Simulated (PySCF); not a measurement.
These 5 structures share the formula C2H6O2Si. Theory: PBE0-D3(BJ)/def2-SVP geometry optimisation, gas phase in PySCF 2.14.0. Energies are electronic, without zero-point or thermal terms, for one conformer each. No frequencies were run at this level. Point groups hold within 0.08 Å.

Question: Rank from lowest to highest electronic energy at this level (kcal/mol).
A. `[CH3:1][SiH2:2][O:3][CH:4]=[O:5]` with C1–Si2–O3–C4 179°, Si2–O3–C4–O5 0°
B. `[CH3:1][C:2](=[O:3])[O:4][SiH3:5]` with C1–C2–O4–Si5 180°
C. `[CH3:1][O:2][SiH2:3][CH:4]=[O:5]` with C1–O2–Si3–C4 178°, O2–Si3–C4–O5 -178°
D. `[O:1]=[CH:2][CH2:3][O:4][SiH3:5]` with O1–C2–C3–O4 180°, C2–C3–O4–Si5 -178°
E. `[CH2:1]=[CH:2][SiH:3]([OH:4])[OH:5]` with C1–C2–Si3–O4 0°, C2–Si3–O4–H -90°, C2–Si3–O5–H -178°

Answer: E (0.0), A (5.9), B (8.8), D (41.2), C (45.8).

As drawn, the lowest has an O–H bond and a C=C bond outside aromatic rings, which the highest lacks; the highest has a C=O bond, which the lowest lacks.

```csv
SMILES,E (Eh),E rel (kcal/mol),dipole (D),point group,"A, B, C (MHz)"
C=C[SiH](O)O,-519.18833,0.0,1.79,C1,"5976, 3092, 2338"
C[SiH2]OC=O,-519.17890,5.9,2.45,–,"12733, 2204, 1946"
CC(=O)O[SiH3],-519.17434,8.8,1.62,Cs,"9986, 2559, 2116"
O=CCO[SiH3],-519.12273,41.2,2.37,–,"25919, 1482, 1439"
CO[SiH2]C=O,-519.11533,45.8,2.96,near Cs,"17219, 1754, 1640"
```

Timing: 5 timed runs behind this (PBE0-D3(BJ)/def2-SVP geometry optimisation; inputs of 11 atoms) took 22 to 62 s of wall time each (median 31 s), on one thread of Intel Xeon Platinum 8488C (where recorded). Some hosts were shared, so the times are rough.
